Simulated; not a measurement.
Consider the substitution at a C–C bond: `Cc1ccc(C)[nH]1` + `C[S][Mg][SH]` → `C[S][Mg][S]C` + `Cc1ccc[nH]1`.

Isolated molecules relaxed with PBE0-D4/def2-TZVP; ΔE leaves out vibrations. CCSD(T)/CBS is the MP2 limit (def2-TZVPP, def2-QZVPP) plus CCSD(T) − MP2 in def2-TZVPP, frozen cores. Functionals use def2-TZVPP. For Mg outer-core shells are correlated without core-valence functions, which leaves a few kJ/mol of doubt a bond. Each species was taken in one conformer, which may not be the lowest.

| level | ΔE (kcal/mol) |
| --- | --- |
| r2SCAN-D4 | 11.1 |
| PBE0-D4 | 11.0 |
| ωB97X-V | 10.9 |
| HF/def2-TZVPP | 11.0 |

(1) What does CCSD(T)/CBS give? (An estimate is asked.)

Largest T1 diagnostic among the species: 0.011.

## Answers

(1) The program gave: +10.6 kcal/mol. The listed levels differ from it by 0.5, 0.4, 0.3, 0.4 kcal/mol.

CCSD(T)/CBS has its own doubt, a few kJ/mol and more with outer-core shells, so smaller differences from it don't rank the levels.

Wall times of runs on species here: PBE0-D4/def2-TZVP vibrational analysis (3 runs), 94 s to 2.3 min each. They ran on 2 to 4 threads of AMD EPYC 7R13 or Intel Xeon 6975P-C, plus one NVIDIA H100 GPU for one of the runs. Shared hosts and GPUs; development build.
